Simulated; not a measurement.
All-electron atom: Lu2+ in [Xe] 4f14 6s1.

Calculated with a radial shooting solver on a logarithmic mesh with Libxc functionals: non-relativistic Kohn-Sham, BLYP, spin-unpolarised, spherical densities, point nucleus; relativity is left out, which matters for an element this heavy.

Energy parts (hartree):
total: -13855.6528
kinetic: 13852.4100
electron-nucleus: -32952.0298
Hartree: 5530.6552
exchange-correlation: -286.6881

Orbitals (lengths in bohr, moments of r in powers of bohr; r(90%) holds 90 % of the orbital's charge):
| orbital | occ. | eigenvalue (hartree) | r(90%) | <1/r> | <r^4> |
|---|---|---|---|---|---|
| 1s | 2 | -2149.424 | 0.0379 | 70.46 | 9.346e-07 |
| 2s | 2 | -350.2802 | 0.139 | 16.48 | 0.0001539 |
| 2p | 6 | -335.1146 | 0.124 | 16.52 | 0.00009716 |
| 3s | 2 | -79.15148 | 0.336 | 6.306 | 0.005465 |
| 3p | 6 | -72.19769 | 0.328 | 6.254 | 0.004909 |
| 3d | 10 | -59.23298 | 0.300 | 6.171 | 0.003390 |
| 4s | 2 | -15.74467 | 0.743 | 2.701 | 0.1326 |
| 4p | 6 | -12.89872 | 0.766 | 2.606 | 0.1489 |
| 4d | 10 | -7.74635 | 0.826 | 2.400 | 0.2008 |
| 5s | 2 | -2.49264 | 1.84 | 1.027 | 4.951 |
| 5p | 6 | -1.72370 | 2.10 | 0.9077 | 8.321 |
| 4f | 14 | -1.18852 | 1.17 | 1.883 | 1.036 |
| 6s | 1 | -0.60594 | 4.67 | 0.3867 | 203.5 |

The highest occupied level is 6s at -16.489 eV. Virial ratio -V/T = 2.00023. The density falls to 0.001 e/bohr^3 at r = 4.18 bohr. The electron density at the nucleus is 2.558e+05 e/bohr^3.

The run behind this took 0.14 s of wall time on one thread (processor not recorded).
